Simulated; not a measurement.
Input (B3LYP-D3(BJ)/def2-TZVP):

Input:
```yaml
crystal:
  periodic: [false, false, false]
  atoms:
    - {symbol: Sn, position_ang: [0.00762370, -0.00683459, 1.09811747]}
    - {symbol: Br, position_ang: [0.97856719, 1.68120319, -0.54025535]}
    - {symbol: Br, position_ang: [-1.00134352, -1.69060671, -0.52173835]}
basis:
  gaussian:
    orbitals: def2-TZVP
hamiltonian:
  xc: b3lyp
  dispersion: d3bj
relax: {f_tol: 0.002, max_steps: 150}
```

Output:

```
Functional definition: B3LYP
integrals: 0.08 GiB planned
1258 factors; their error is unknown
mean field: 0.78 GiB planned
mean field evaluation 1: about -145929.1379 eV, gradient 1.8e1 eV
mean field evaluation 2: about -145926.4856 eV, gradient 3.5e1 eV
mean field evaluation 4: about -145930.2980 eV, gradient 9.0e-1 eV
mean field evaluation 8: about -145931.0571 eV, gradient 1.4e-1 eV
mean field evaluation 16: about -145931.0572 eV, gradient 5.7e-6 eV
mean field -145931.05718496 eV, -5362.8674359240 hartree, gradient 5.7e-6 eV, S^2 0.000000; 0 other end points of the search recorded, 0 dependent functions left out
the calculation of the forces begins
reference -145931.05740813 eV, -5362.8674441253 hartree; 46, 46 occupied and 100, 100 virtual orbitals, 1258 factors
relax step   1: F+E_penalty+E_count = -145931.28422714 eV  Δ(F+E_penalty+E_count) = +0.000e0 eV  max|allowed force component| = 3.611e-2 eV/Å  Δτ_max = 0.0000 Å  (30 SCF iters, accepted)
these checks for a lower state are left out or cut short: starts, cluster_reference, orbital_swaps, neighbouring_geometries, increment
integrals: 0.08 GiB planned
1258 factors; their error is unknown
mean field: 0.78 GiB planned
mean field -145931.05639169 eV, -5362.8674067720 hartree, gradient 1.6e-5 eV, S^2 0.000000; 0 other end points of the search recorded, 0 dependent functions left out
the calculation of the forces begins
reference -145931.05661462 eV, -5362.8674149643 hartree; 46, 46 occupied and 100, 100 virtual orbitals, 1258 factors
relax step   2: F+E_penalty+E_count = -145931.28434911 eV  Δ(F+E_penalty+E_count) = -1.220e-4 eV  max|allowed force component| = 2.536e-2 eV/Å  Δτ_max = 0.0143 Å  (33 SCF iters, accepted)
these checks for a lower state are left out or cut short: starts, cluster_reference, orbital_swaps, neighbouring_geometries, increment
integrals: 0.08 GiB planned
1258 factors; their error is unknown
mean field: 0.78 GiB planned
mean field evaluation 32: about -145931.0568 eV, gradient 1.6e-5 eV
mean field -145931.05684740 eV, -5362.8674235189 hartree, gradient 1.6e-5 eV, S^2 0.000000; 0 other end points of the search recorded, 0 dependent functions left out
the calculation of the forces begins
reference -145931.05707042 eV, -5362.8674317148 hartree; 46, 46 occupied and 100, 100 virtual orbitals, 1258 factors
relax step   3: F+E_penalty+E_count = -145931.28444299 eV  Δ(F+E_penalty+E_count) = -9.388e-5 eV  max|allowed force component| = 2.130e-4 eV/Å  Δτ_max = 0.0057 Å  (34 SCF iters, accepted)
integrals: 0.08 GiB planned
1258 factors; their error is unknown
mean field: 0.78 GiB planned
mean field -145931.05684740 eV, -5362.8674235189 hartree, gradient 1.6e-5 eV, S^2 0.000000; 1 other end points of the search recorded, 0 dependent functions left out
the calculation of the forces begins
reference -145931.05707042 eV, -5362.8674317148 hartree; 46, 46 occupied and 100, 100 virtual orbitals, 1258 factors
Total energy: -145931.28466601 eV, -5362.8757956983 hartree
Atom 0 at     0.007688    -0.006877     1.105284 Å, force    -0.000009    -0.000013    -0.000101 eV/Å
Atom 1 at     0.974573     1.674478    -0.543818 Å, force    -0.000117    -0.000200     0.000045 eV/Å
Atom 2 at    -0.997414    -1.683839    -0.525342 Å, force     0.000126     0.000213     0.000056 eV/Å
Dipole moment:     0.007797    -0.000894     0.669033 e Å
```
